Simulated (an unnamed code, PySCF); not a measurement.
This PySCF input computes a PBE/def2-TZVPD energy:

```python
from pyscf import gto, scf, dft

mol = gto.M(
    atom='''
    F    -0.00000000    0.00000000   -0.00000000
    F     1.21776579    1.56516803    1.50830038
    H     0.74820424    0.96165073    0.92671083
    F    -2.45524065    0.31031914    0.28839191
    H    -1.50851788    0.19066236    0.17719011
    F     0.62453268    0.47153360   -2.36543644
    H     0.38371746    0.28971370   -1.45334151
    F     0.61294219   -2.34702077    0.56874415
    H     0.37659618   -1.44202679    0.34944058
    ''',
    basis='def2-tzvpd',
    charge=-1,
    spin=0,
    verbose=4,
)

mf = dft.RKS(mol, xc='pbe').density_fit(auxbasis='def2-universal-jkfit')
mf.grids.level = 3
mf.conv_tol = 1e-9
mf.max_cycle = 100
mf.max_memory = 1500
mf.kernel()
if not mf.converged:
    mf = mf.newton()
    mf.kernel(mf.make_rdm1())
mf.analyze()
```

Q: Write an input for the same energy in the unnamed code and say what it gives.

A: 
Unnamed-code input:
```yaml
crystal:
  periodic: [false, false, false]
  atoms:
    - {symbol: F, position_ang: [-0.00000000, 0.00000000, -0.00000000]}
    - {symbol: F, position_ang: [1.21776579, 1.56516803, 1.50830038]}
    - {symbol: H, position_ang: [0.74820424, 0.96165073, 0.92671083]}
    - {symbol: F, position_ang: [-2.45524065, 0.31031914, 0.28839191]}
    - {symbol: H, position_ang: [-1.50851788, 0.19066236, 0.17719011]}
    - {symbol: F, position_ang: [0.62453268, 0.47153360, -2.36543644]}
    - {symbol: H, position_ang: [0.38371746, 0.28971370, -1.45334151]}
    - {symbol: F, position_ang: [0.61294219, -2.34702077, 0.56874415]}
    - {symbol: H, position_ang: [0.37659618, -1.44202679, 0.34944058]}
basis:
  gaussian:
    orbitals: def2-TZVPD
hamiltonian:
  xc: {name: PBE}
total_charge: -1
output: {forces: true}
```
It gives -501.56645 Eh, and PySCF -501.56656 Eh, a difference of 0.11 mEh, from the treatment of integrals and grids.

It need not be the lowest isomer of its formula.
